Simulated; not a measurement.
Polarisability of neutral neon, [Ne], at imaginary frequency. All-electron calculation, non-relativistic Kohn-Sham, LDA (Slater exchange, Perdew-Wang correlation), spin-polarised, spherical densities, point nucleus. Program: a radial shooting solver on a logarithmic mesh with Libxc functionals. Response by self-consistent Sternheimer equations with the Hartree and adiabatic LDA kernel.

w (hartree)  alpha1(iw) (bohr^3)  alpha2(iw) (bohr^5)
0.00266                    3.052                9.679
0.0143                     3.051                9.677
0.0360                     3.046                9.662
0.0697                     3.030                9.613
0.118                      2.992                9.492
0.186                      2.910                9.234
0.280                      2.758                8.748
0.413                      2.507                7.933
0.605                      2.147                6.746
0.892                      1.697                5.258
1.35                       1.206                3.657
2.12                      0.7423                2.180
3.59                      0.3704                1.038
6.94                      0.1320               0.3461
17.5                     0.02546              0.06121

Static values: alpha1 = 3.052 bohr^3 (0.4522 angstrom^3; uncoupled 3.483), alpha2 = 9.680 bohr^5, alpha3 = 65.24 bohr^7. C6 = 7.396, C8 = 114.8, triple-dipole C9 = 15.70 atomic units. One-pole (London) frequency 4 C6 / (3 alpha1^2) = 1.059 hartree, against 0.498 for minus the highest occupied eigenvalue. The dipole shielding factor is 1.000, as the force sum rule N/Z = 1.000 demands. Recommended static value: 2.6611 bohr^3 (Schwerdtfeger and Nagle, 2023 table).

Timing: the run behind this took 0.23 s (wall time) on one thread (processor not recorded).
